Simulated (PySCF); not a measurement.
Nuclear quadrupole coupling in `O=C(O)CO[SiH2]C(F)(F)F`

C3H5F3O3Si.
Cartesian coordinates in Å at the GFN2-xTB level; atoms count from 1:
```xyz
15
C3H5F3O3Si angstrom
O      2.4718    1.4306   -0.7923
C      1.6451    0.6469   -0.4242
O      1.0296    0.7186    0.7552
C      1.1859   -0.5457   -1.2406
O      0.1808   -1.3169   -0.6700
Si    -0.8005   -1.1682    0.5981
C     -1.7843    0.5252    0.5094
F     -3.1214    0.3695    0.4992
F     -1.4883    1.2276   -0.6093
F     -1.5239    1.3653    1.5371
H      1.2757    1.5150    1.2528
H      2.0594   -1.1841   -1.4248
H      0.8407   -0.1606   -2.2087
H     -0.2206   -1.2043    1.9332
H     -1.7545   -2.2110    0.2629
```

Field gradients from the PBE0/pcSseg-1 density (PySCF, non-relativistic), principal values in atomic units, ordered |Vxx| ≤ |Vyy| ≤ |Vzz|:

```tsv
atom	Vxx	Vyy	Vzz
O1	0.6391	0.9138	-1.5529
O3	-0.4072	-1.1899	1.5971
O5	-0.6381	-1.1400	1.7782
```

Q: Find the asymmetry η = (Vxx − Vyy)/Vzz and the couplings χ = eQV/h (234.96 MHz × Q in barn × V in au), with Q(17O) = −0.0256 b.

A: 
```tsv
atom	environment	nucleus	η	χzz (MHz)	χxx (MHz)	χyy (MHz)
O1	acid carbonyl oxygen	17O	0.18	9.34	-3.84	-5.50
O3	acid hydroxyl oxygen	17O	0.49	-9.61	2.45	7.16
O5	silyl ether oxygen	17O	0.28	-10.70	3.84	6.86
```

The tensor is traceless: Vxx + Vyy + Vzz = 0.

Q: What is Vzz at O5 in SI units (1 au = 9.71736 × 10²¹ V/m²)?

A: 1.7782 au = 17.279 × 10²¹ V/m².

Q: And the gradient at the other heavy atoms, for which no coupling is worked out here?

A: 
```tsv
atom	environment	Vzz (au)	η
C2	carboxylic acid carbon	-0.427	0.91
C4	sp3 carbon bound to oxygen	0.400	0.36
Si6	oxygen-bound silicon	-0.535	0.75
C7	CF3 carbon	-0.562	0.02
F8	fluorine of a CF3 group	2.835	0.07
F9	fluorine of a CF3 group	2.803	0.03
F10	fluorine of a CF3 group	2.835	0.06
```

Were the hydrogens deuterons (Q(2H) = 0.00286 b), χzz would run from 109 kHz (H14) to 290 kHz (H11).

One conformer (not necessarily the lowest) at the GFN2-xTB geometry, without solvent, vibrations or thermal averaging. GFN2-xTB bond lengths can be off by several hundredths of an ångström, more for odd bonds, and the gradients follow them. A larger basis could move these couplings by a tenth or more.

Cost: the PBE0/pcSseg-1 NMR shielding run behind this (15 atoms in its input) took 54 s on one thread of Arm Neoverse V1, with a peak memory of 0.83 GiB. The host was shared with other jobs.
